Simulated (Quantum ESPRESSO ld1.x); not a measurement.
Values are calculated unless marked as measured or tabulated.
Species: Lr52+. Configuration: [Kr] 4d10 4f5. Level of theory: Dirac Kohn-Sham, PBEsol, spin-unpolarised, spherical densities, point nucleus; open shells are shared between the two j in proportion to 2j + 1; speed of light set to 685.18 atomic units (5 times the physical value, a model run) (ld1.x of Quantum ESPRESSO 7.5).

Radial electron density D(r) = 4 pi r^2 rho(r):

r (bohr)   D(r) (e/bohr)
0.0004873          2.303
0.0005494          2.882
0.0006194          3.602
0.0006984          4.493
0.0007874          5.592
0.0008878          6.944
0.001001           8.601
0.001129           10.62
0.001273           13.07
0.001435           16.03
0.001618           19.57
0.001824           23.78
0.002057           28.74
0.002319           34.52
0.002614           41.19
0.002948           48.77
0.003324           57.24
0.003747           66.54
0.004225           76.52
0.004764           86.93
0.005371           97.44
0.006056           107.6
0.006828           116.9
0.007699           124.8
0.00868            130.7
0.009787           134.2
0.01103            135.2
0.01244            134.0
0.01403            131.2
0.01582            128.1
0.01783            126.1
0.02011            127.1
0.02249            131.7
0.02536            141.2
0.02859            154.7
0.03223            170.1
0.03634            184.2
0.04098            193.6
0.0462             195.8
0.05209            190.8
0.05873            181.4
0.06622            172.6
0.07467            169.4
0.08419            173.5
0.09492            181.9
0.107              187.0
0.1207             181.3
0.1361             162.4
0.1534             136.0
0.173              113.1
0.195              102.9
0.2199             105.5
0.2479             111.6
0.2795             109.4
0.3151             93.33
0.3553             67.13
0.4006             39.99
0.4517             19.41
0.5093             7.554
0.5742             2.310
0.6474            0.5417
0.73             0.09465
0.8231           0.01194
0.928           0.001051

D(r) has 4 maxima, at r = 0.0109, 0.0451, 0.108, 0.258 bohr, and minima at 0.0184, 0.0741, 0.200 bohr, inside which lie 1.90, 11.55, 30.45 electrons.

The calculation behind this took 1.5 s of wall time on one thread (processor not recorded).
